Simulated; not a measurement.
**Worked example: the barrier**

An elementary step of C2H6F2Si, closed shell (C₂H₆F₂Si (CC[SiH](F)F) → C₂H₆ (CC) + SiF₂; bonds formed: C2–H4; bonds broken: Si1–C2, Si1–H4). “Start” is the structure reached by relaxing down from the saddle towards the reactants; PBE0-D4/def2-TZVP structures. The saddle:

Si1  (-0.950, 1.546, 0.117)
C2  (0.560, 0.059, -0.273)
C3  (0.124, -1.373, -0.082)
H4  (-0.727, 0.716, -1.084)
F5  (0.077, 2.720, 0.462)
F6  (-1.392, 0.888, 1.504)
H7  (1.089, 0.476, 0.597)
H8  (1.187, 0.226, -1.151)
H9  (-0.407, -1.753, -0.958)
H10  (-0.540, -1.472, 0.780)
H11  (0.978, -2.034, 0.089)
(Å)

Basis: def2-TZVPP and def2-QZVPP; cores frozen in the correlated methods.

Energies in eV:

| quantity | saddle | start |
| --- | --- | --- |
| Hartree–Fock, triple zeta (X = 3) | -15432.98473 | -15437.77404 |
| Hartree–Fock, quadruple zeta (X = 4) | -15433.62196 | -15438.40050 |
| MP2 correlation, X = 3 | -27.21451 | -26.41967 |
| MP2 correlation, X = 4 | -29.42561 | -28.61986 |
| CCSD(T) correlation, X = 3 | -29.12875 | -28.24153 |

Task: Work out the barrier at the basis limit: extrapolate Hartree–Fock as E(X) = E∞ + A exp(−7.88 √X) and the MP2 correlation as E(X) = E∞ + B X^−2.97 (the exponents that Neese and Valeev fitted for def2-TZVPP and QZVPP), then add CCSD(T) − MP2 in triple zeta.

Result: Each step is linear, so take the differences first (saddle − start): Hartree–Fock 4.78931 (X = 3) and 4.77854 (X = 4); MP2 correlation -0.79484 and -0.80575; CCSD(T) correlation -0.88722.
Two points give E∞ = E(4) + w [E(4) − E(3)], with w = 1/(exp(7.88 (2 − √3)) − 1) = 0.1377 for Hartree–Fock and w = 1/((4/3)^2.97 − 1) = 0.7407 for the correlation.
Hartree–Fock: 4.77854 + 0.1377 × (-0.01077) = 4.7771 eV.
MP2 correlation: -0.80575 + 0.7407 × (-0.01091) = -0.8138 eV.
CCSD(T) − MP2: -0.88722 − (-0.79484) = -0.0924 eV.
Sum: 4.7771 + (-0.8138) + (-0.0924) = 3.8709 eV, or 89.26 kcal/mol. Plain CCSD(T) in triple zeta gives 3.9021 eV, so the larger basis shifts the result by -0.0312 eV.

T1 diagnostic: at most 0.014. The restricted Hartree–Fock reference is unstable towards an unrestricted one at one or more of these structures. A large double-excitation amplitude points to some diradical character; no triplet was computed.

Losses and insertions of silylenes and their heavier kin drive the gas-phase chemistry of silicon and germanium vapour deposition.

For scale, one of the runs: CCSD(T)/def2-TZVPP, 250 basis functions, launched by `dft run in.yaml --threads 8 --pin off --events-out ev --progress --plain --max-ram 19148MiB`. Time: 56 s of wall clock on 8 CPU threads of an Intel Xeon Platinum 8259CL; the host was shared. Peak host memory: 5.6 GiB.
